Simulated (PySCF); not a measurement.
Isomers of C5H11NO2Si.

All values: PBE0/pcSseg-1 (PySCF) at GFN2-xTB geometries, gas phase, one conformer each.

(1) Rank by HOMO–LUMO gap, lowest first.
A. `[CH2:1]=[N:2][SiH2:3][C:4](=[O:5])[O:6][CH:7]([CH3:8])[CH3:9]` with C1–N2–Si3–C4 103°, N2–Si3–C4–O5 -64°, Si3–C4–O6–C7 180°, C4–O6–C7–C8 -147°
B. `[CH3:1][O:2][C@@H:3]1[C@@H:4]([SiH3:5])[C@H:6]1[C:7]([NH2:8])=[O:9]` with C1–O2–C3–C4 160°, C4–C6–C7–N8 -166°, C6–C7–N8–H 4° and 178°
C. `[CH3:1][O:2][SiH2:3][C:4](=[O:5])[NH:6][CH:7]1[CH2:8][CH2:9]1` with C1–O2–Si3–C4 180°, O2–Si3–C4–O5 -179°, Si3–C4–N6–C7 180°, C4–N6–C7–C8 -144°
D. `[CH3:1][O:2][SiH:3]([C:4]#[C:5][CH2:6][NH2:7])[O:8][CH3:9]` with C1–O2–Si3–C4 57°, C5–C6–N7–H -59° and 59°, O2–Si3–O8–C9 -57°
E. `[CH3:1][CH2:2][C@@H:3]1[CH2:4][Si@H:5]([C:6]([NH2:7])=[O:8])[O:9]1` with C1–C2–C3–C4 -73°, C4–Si5–C6–N7 -75°, Si5–C6–N7–H -175° and -8°
F. `[CH3:1][O:2][Si:3]([CH3:4])([CH2:5][C:6]#[N:7])[O:8][CH3:9]` with C1–O2–Si3–C4 65°, O2–Si3–C5–C6 173°, O2–Si3–O8–C9 -178°

(2) Rank by LUMO energy, lowest first.
A. `[CH3:1][O:2][Si:3]([CH3:4])([CH2:5][C:6]#[N:7])[O:8][CH3:9]` with C1–O2–Si3–C4 65°, O2–Si3–C5–C6 173°, O2–Si3–O8–C9 -178°
B. `[CH3:1][SiH2:2][CH2:3][CH2:4][C:5](=[O:6])[C:7]([NH2:8])=[O:9]` with C1–Si2–C3–C4 179°, Si2–C3–C4–C5 -68°, C3–C4–C5–O6 -1°, C4–C5–C7–N8 -178°, C5–C7–N8–H 180° and -1°
C. `[CH3:1][O:2][SiH:3]([C:4]#[C:5][CH2:6][NH2:7])[O:8][CH3:9]` with C1–O2–Si3–C4 57°, C5–C6–N7–H -59° and 59°, O2–Si3–O8–C9 -57°
D. `[CH3:1][O:2][SiH2:3][C:4](=[O:5])[NH:6][CH:7]1[CH2:8][CH2:9]1` with C1–O2–Si3–C4 180°, O2–Si3–C4–O5 -179°, Si3–C4–N6–C7 180°, C4–N6–C7–C8 -144°
E. `[CH3:1][CH2:2][C@@H:3]1[CH2:4][Si@H:5]([C:6]([NH2:7])=[O:8])[O:9]1` with C1–C2–C3–C4 -73°, C4–Si5–C6–N7 -75°, Si5–C6–N7–H -175° and -8°
F. `[CH3:1][C@@H:2]1[CH2:3][NH:4][SiH2:5][C@@H:6]1[O:7][CH:8]=[O:9]` with Si5–C6–O7–C8 27°, C6–O7–C8–O9 -1°, C1–C2–C3–N4 -77°, C2–C3–N4–Si5 -28°, C3–N4–Si5–C6 4°, N4–Si5–C6–O7 146°

(3) Rank by the highest IAO charge on any atom, lowest value first.
A. `[CH3:1][SiH2:2][CH2:3][CH2:4][C:5](=[O:6])[C:7]([NH2:8])=[O:9]` with C1–Si2–C3–C4 179°, Si2–C3–C4–C5 -68°, C3–C4–C5–O6 -1°, C4–C5–C7–N8 -178°, C5–C7–N8–H 180° and -1°
B. `[CH3:1][CH2:2][C@@H:3]1[CH2:4][Si@H:5]([C:6]([NH2:7])=[O:8])[O:9]1` with C1–C2–C3–C4 -73°, C4–Si5–C6–N7 -75°, Si5–C6–N7–H -175° and -8°
C. `[CH2:1]=[CH:2][C@@H:3]1[CH2:4][CH2:5][O:6][Si@@H:7]([NH2:8])[O:9]1` with C1–C2–C3–C4 -89°, O6–Si7–N8–H 171° and -57°, C2–C3–C4–C5 -63°, C3–C4–C5–O6 -60°, C4–C5–O6–Si7 38°, C5–O6–Si7–N8 -132°
D. `[CH3:1][O:2][Si:3]([CH3:4])([CH2:5][C:6]#[N:7])[O:8][CH3:9]` with C1–O2–Si3–C4 65°, O2–Si3–C5–C6 173°, O2–Si3–O8–C9 -178°
E. `[CH3:1][C@:2]1([O:3][CH:4]=[O:5])[CH2:6][CH2:7][NH:8][SiH2:9]1` with C1–C2–O3–C4 89°, C2–O3–C4–O5 4°, C1–C2–C6–C7 -85°, C2–C6–C7–N8 -40°, C6–C7–N8–Si9 25°, C7–N8–Si9–C2 -3°
F. `[CH3:1][O:2][C@@H:3]1[C@@H:4]([SiH3:5])[C@H:6]1[C:7]([NH2:8])=[O:9]` with C1–O2–C3–C4 160°, C4–C6–C7–N8 -166°, C6–C7–N8–H 4° and 178°

Answers

(1) A (5.97 eV), E (6.23 eV), C (7.01 eV), D (7.25 eV), B (7.61 eV), F (8.83 eV).

(2) B (-1.89 eV), E (-0.72 eV), F (-0.07 eV), C (0.06 eV), D (0.22 eV), A (0.83 eV).

(3) F (+0.635 e), A (+0.765 e), E (+0.868 e), B (+1.077 e), C (+1.404 e), D (+1.470 e).

All values together:

```tsv
SMILES	μ (D)	HOMO (eV)	LUMO (eV)	lowest IAO charge (e)	highest IAO charge (e)	lowest Hirshfeld charge (e)	highest Hirshfeld charge (e)
C[C@]1(OC=O)CCN[SiH2]1	2.08	-6.35	0.00	-0.705 (N)	+0.868 (Si)	-0.257 (N)	+0.321 (Si)
C[C@@H]1CN[SiH2][C@H]1OC=O	2.07	-6.36	-0.05	-0.705 (N)	+0.874 (Si)	-0.258 (N)	+0.322 (Si)
CO[Si](C)(CC#N)OC	3.76	-7.99	0.83	-0.767 (C)	+1.470 (Si)	-0.245 (N)	+0.503 (Si)
C=N[SiH2]C(=O)OC(C)C	0.59	-7.06	-1.09	-0.523 (N)	+0.858 (Si)	-0.258 (O)	+0.363 (Si)
CC[C@@H]1C[Si@H](C(N)=O)O1	3.42	-6.95	-0.72	-0.691 (O)	+1.077 (Si)	-0.296 (O)	+0.433 (Si)
C/C(=N/[SiH3])[C@@H](C)OC=O	2.78	-6.84	-0.60	-0.549 (N)	+0.721 (Si)	-0.242 (N/O)	+0.316 (Si)
CO[SiH](C#CCN)OC	1.34	-7.19	0.06	-0.644 (O)	+1.336 (Si)	-0.233 (N)	+0.461 (Si)
C=C[C@@H]1CCO[Si@@H](N)O1	0.65	-7.51	0.03	-0.854 (N)	+1.404 (Si)	-0.320 (N)	+0.469 (Si)
CO[C@@H]1[C@@H]([SiH3])[C@H]1C(N)=O	5.37	-7.28	0.33	-0.504 (O)	+0.635 (Si)	-0.236 (O)	+0.277 (Si)
CO[SiH2]C(=O)NC1CC1	4.27	-6.79	0.22	-0.651 (O)	+0.961 (Si)	-0.297 (O)	+0.395 (Si)
C[SiH2]CCC(=O)C(N)=O	1.37	-7.24	-1.89	-0.715 (C)	+0.765 (Si)	-0.281 (O)	+0.338 (Si)
C[C@@H]1CN[SiH2][C@@H]1OC=O	2.02	-6.32	-0.07	-0.709 (N)	+0.865 (Si)	-0.256 (N)	+0.321 (Si)
```

Conformers: `[CH3:1][C@:2]1([O:3][CH:4]=[O:5])[CH2:6][CH2:7][NH:8][SiH2:9]1` with C1–C2–O3–C4 89°, C2–O3–C4–O5 4°, C1–C2–C6–C7 -85°, C2–C6–C7–N8 -40°, C6–C7–N8–Si9 25°, C7–N8–Si9–C2 -3°; `[CH3:1][C@@H:2]1[CH2:3][NH:4][SiH2:5][C@H:6]1[O:7][CH:8]=[O:9]` with Si5–C6–O7–C8 -31°, C6–O7–C8–O9 2°, C1–C2–C3–N4 -166°, C2–C3–N4–Si5 29°, C3–N4–Si5–C6 -6°, N4–Si5–C6–O7 -141°; `[CH3:1][O:2][Si:3]([CH3:4])([CH2:5][C:6]#[N:7])[O:8][CH3:9]` with C1–O2–Si3–C4 65°, O2–Si3–C5–C6 173°, O2–Si3–O8–C9 -178°; `[CH2:1]=[N:2][SiH2:3][C:4](=[O:5])[O:6][CH:7]([CH3:8])[CH3:9]` with C1–N2–Si3–C4 103°, N2–Si3–C4–O5 -64°, Si3–C4–O6–C7 180°, C4–O6–C7–C8 -147°; `[CH3:1][CH2:2][C@@H:3]1[CH2:4][Si@H:5]([C:6]([NH2:7])=[O:8])[O:9]1` with C1–C2–C3–C4 -73°, C4–Si5–C6–N7 -75°, Si5–C6–N7–H -175° and -8°; `[CH3:1]/[C:2](=[N:3]/[SiH3:4])[C@@H:5]([CH3:6])[O:7][CH:8]=[O:9]` with C1–C2–C5–C6 100°, C2–C5–O7–C8 66°, C5–O7–C8–O9 2°; `[CH3:1][O:2][SiH:3]([C:4]#[C:5][CH2:6][NH2:7])[O:8][CH3:9]` with C1–O2–Si3–C4 57°, C5–C6–N7–H -59° and 59°, O2–Si3–O8–C9 -57°; `[CH2:1]=[CH:2][C@@H:3]1[CH2:4][CH2:5][O:6][Si@@H:7]([NH2:8])[O:9]1` with C1–C2–C3–C4 -89°, O6–Si7–N8–H 171° and -57°, C2–C3–C4–C5 -63°, C3–C4–C5–O6 -60°, C4–C5–O6–Si7 38°, C5–O6–Si7–N8 -132°; `[CH3:1][O:2][C@@H:3]1[C@@H:4]([SiH3:5])[C@H:6]1[C:7]([NH2:8])=[O:9]` with C1–O2–C3–C4 160°, C4–C6–C7–N8 -166°, C6–C7–N8–H 4° and 178°; `[CH3:1][O:2][SiH2:3][C:4](=[O:5])[NH:6][CH:7]1[CH2:8][CH2:9]1` with C1–O2–Si3–C4 180°, O2–Si3–C4–O5 -179°, Si3–C4–N6–C7 180°, C4–N6–C7–C8 -144°; `[CH3:1][SiH2:2][CH2:3][CH2:4][C:5](=[O:6])[C:7]([NH2:8])=[O:9]` with C1–Si2–C3–C4 179°, Si2–C3–C4–C5 -68°, C3–C4–C5–O6 -1°, C4–C5–C7–N8 -178°, C5–C7–N8–H 180° and -1°; `[CH3:1][C@@H:2]1[CH2:3][NH:4][SiH2:5][C@@H:6]1[O:7][CH:8]=[O:9]` with Si5–C6–O7–C8 27°, C6–O7–C8–O9 -1°, C1–C2–C3–N4 -77°, C2–C3–N4–Si5 -28°, C3–N4–Si5–C6 4°, N4–Si5–C6–O7 146°.

Run times: 12 timed runs behind this (PBE0/pcSseg-1 NMR shielding; inputs of 20 atoms) took 37 s to 2.7 min of wall time each (median 75 s), on one thread of various Arm Neoverse and Intel Xeon processors. The hosts were shared, so the times are rough.
